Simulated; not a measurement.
Species: the seaborgium ion Sg10+. Configuration: [Rn] 5f10. All-electron calculation, non-relativistic Kohn-Sham, PBEsol, spin-unpolarised, spherical densities, point nucleus; relativity is left out, which matters for an element this heavy. Program: a radial shooting solver on a logarithmic mesh with Libxc functionals.

Normalised radial functions P(r) = r R(r), r in bohr:

r              5s       5f       6d
0.002148   0.1735   0.0000   0.0001
0.002911   0.2153   0.0000   0.0002
0.003946   0.2578   0.0000   0.0006
0.005348   0.2927   0.0000   0.0013
0.007247   0.3057   0.0001   0.0030
0.009744   0.2771   0.0003   0.0068
0.01321    0.1820   0.0009   0.0149
0.0179     0.0054   0.0028   0.0315
0.02426   -0.2324   0.0081   0.0626
0.03287   -0.4434   0.0221   0.1149
0.04455   -0.4664   0.0562   0.1879
0.0599    -0.1712   0.1281   0.2578
0.08118    0.3727   0.2658   0.2708
0.11       0.6892   0.4724   0.1466
0.1491     0.2477   0.6801  -0.1235
0.2021    -0.6818   0.7126  -0.3610
0.2739    -0.8781   0.3706  -0.2693
0.3712     0.2461  -0.3362   0.1921
0.499      1.4334  -1.0292   0.5489
0.6763     1.4398  -1.2916   0.2978
0.9166     0.6750  -1.0159  -0.4415
1.242      0.1558  -0.5337  -0.9743
1.684      0.0158  -0.1773  -0.8641
2.282      0.0006  -0.0324  -0.3999
3.068      0.0000  -0.0029  -0.0938
4.157      0.0000  -0.0001  -0.0084
5.634      0.0000  0.0000  -0.0002

5s: eigenvalue -564.97 eV, 4 radial nodes at r = 0.0180, 0.0663, 0.162, 0.353 bohr, <r> = 0.599 bohr, 90 % of the charge inside 0.840 bohr. 5f: eigenvalue -208.93 eV, 1 radial node at r = 0.325 bohr, <r> = 0.756 bohr, 90 % of the charge inside 1.13 bohr. 6d (empty): eigenvalue -133.42 eV, 3 radial nodes at r = 0.131, 0.332, 0.772 bohr, <r> = 1.45 bohr, 90 % of the charge inside 2.05 bohr.

Time and hardware: the run behind this took 0.18 s of wall time on one thread (processor not recorded).
